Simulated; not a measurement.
```yaml
crystal:
  periodic: [false, false, false]
  atoms:
    - {symbol: C, position_ang: [-1.883119, -1.411183, -0.037246]}
    - {symbol: C, position_ang: [-1.149379, -0.104079, 0.165878]}
    - {symbol: N, position_ang: [0.192888, -0.092054, -0.376212]}
    - {symbol: Al, position_ang: [1.107421, -1.433045, -1.105180]}
    - {symbol: C, position_ang: [0.817739, 1.218909, -0.297358]}
    - {symbol: C, position_ang: [1.180502, 1.664204, 1.111860]}
    - {symbol: H, position_ang: [-2.892973, -1.339583, 0.372112]}
    - {symbol: H, position_ang: [-1.376786, -2.240305, 0.462843]}
    - {symbol: H, position_ang: [-1.966017, -1.662964, -1.098052]}
    - {symbol: H, position_ang: [-1.132820, 0.123085, 1.240968]}
    - {symbol: H, position_ang: [-1.727439, 0.708873, -0.301547]}
    - {symbol: H, position_ang: [0.529143, -2.902258, -1.202876]}
    - {symbol: H, position_ang: [2.546289, -1.037717, -1.640514]}
    - {symbol: H, position_ang: [0.150694, 1.967029, -0.752301]}
    - {symbol: H, position_ang: [1.727697, 1.206950, -0.905701]}
    - {symbol: H, position_ang: [1.672534, 2.639882, 1.086596]}
    - {symbol: H, position_ang: [0.301245, 1.756432, 1.752477]}
    - {symbol: H, position_ang: [1.864683, 0.949126, 1.575953]}
basis:
  gaussian: {orbitals: def2-TZVPP, point_charges: [{charge: 0.50, position_ang: [5.294, 0.449, -0.982]}]}
hamiltonian: {xc: {name: revPBE}}
accuracy: high
output: {forces: true}
```

```sh
$ dft run in.yaml --threads 4 --pin off --events-out ev --progress --plain --max-ram 11315MiB
```

Shortened log:

```
Functional definition: revPBE
6673 factors; integrals over basis functions are off by at most 6.2e-8 eV
mean field evaluation 1: about -12408.6784 eV, gradient 9.5e1 eV
mean field evaluation 2: about -12315.8630 eV, gradient 2.0e2 eV
mean field evaluation 4: about -12429.4391 eV, gradient 2.0e1 eV
mean field evaluation 8: about -12430.2363 eV, gradient 4.6e-1 eV
mean field evaluation 16: about -12430.2302 eV, gradient 1.7e-4 eV
mean field -12430.23019249 eV, -456.8025340614 hartree, gradient 9.6e-9 eV, S^2 0.000000; 0 other end points of the search recorded, 0 dependent functions left out
reference -12430.23019888 eV, -456.8025342964 hartree; 28, 28 occupied and 337, 337 virtual orbitals, 6673 factors
Total energy: -12430.23019888 eV, -456.8025342964 hartree
Atom 0 at    -1.883119    -1.411183    -0.037246 Å, force    -0.123173    -0.172632    -0.016973 eV/Å
Atom 1 at    -1.149379    -0.104079     0.165878 Å, force    -0.340724     0.053456     0.145708 eV/Å
Atom 2 at     0.192888    -0.092054    -0.376212 Å, force     0.256400    -0.068867    -0.125046 eV/Å
Atom 3 at     1.107421    -1.433045    -1.105180 Å, force    -0.128094    -0.443353    -0.113970 eV/Å
Atom 4 at     0.817739     1.218909    -0.297358 Å, force     0.029900     0.244420    -0.087471 eV/Å
Atom 5 at     1.180502     1.664204     1.111860 Å, force     0.076505     0.124146     0.178577 eV/Å
Atom 6 at    -2.892973    -1.339583     0.372112 Å, force    -0.217145    -0.002029     0.082049 eV/Å
Atom 7 at    -1.376786    -2.240305     0.462843 Å, force     0.072385    -0.192671     0.120656 eV/Å
Atom 8 at    -1.966017    -1.662964    -1.098052 Å, force    -0.052623    -0.065233    -0.222627 eV/Å
Atom 9 at    -1.132820     0.123085     1.240968 Å, force    -0.006443     0.051936     0.219914 eV/Å
Atom 10 at    -1.727439     0.708873    -0.301547 Å, force    -0.122059     0.179642    -0.091450 eV/Å
Atom 11 at     0.529143    -2.902258    -1.202876 Å, force     0.063559    -0.102195    -0.040818 eV/Å
Atom 12 at     2.546289    -1.037717    -1.640514 Å, force     0.345892     0.118603    -0.039557 eV/Å
Atom 13 at     0.150694     1.967029    -0.752301 Å, force    -0.107223     0.178547    -0.116103 eV/Å
Atom 14 at     1.727697     1.206950    -0.905701 Å, force     0.213903     0.025490    -0.196321 eV/Å
Atom 15 at     1.672534     2.639882     1.086596 Å, force     0.098358     0.248370     0.024476 eV/Å
Atom 16 at     0.301245     1.756432     1.752477 Å, force    -0.129962     0.039128     0.151104 eV/Å
Atom 17 at     1.864683     0.949126     1.575953 Å, force     0.148608    -0.165797     0.157214 eV/Å
Dipole moment:    -0.436392     0.162521     0.176521 e Å
```

Run time 56 s (4 threads of an Arm Neoverse V2 on a shared host); peak host memory 4.5 GiB.
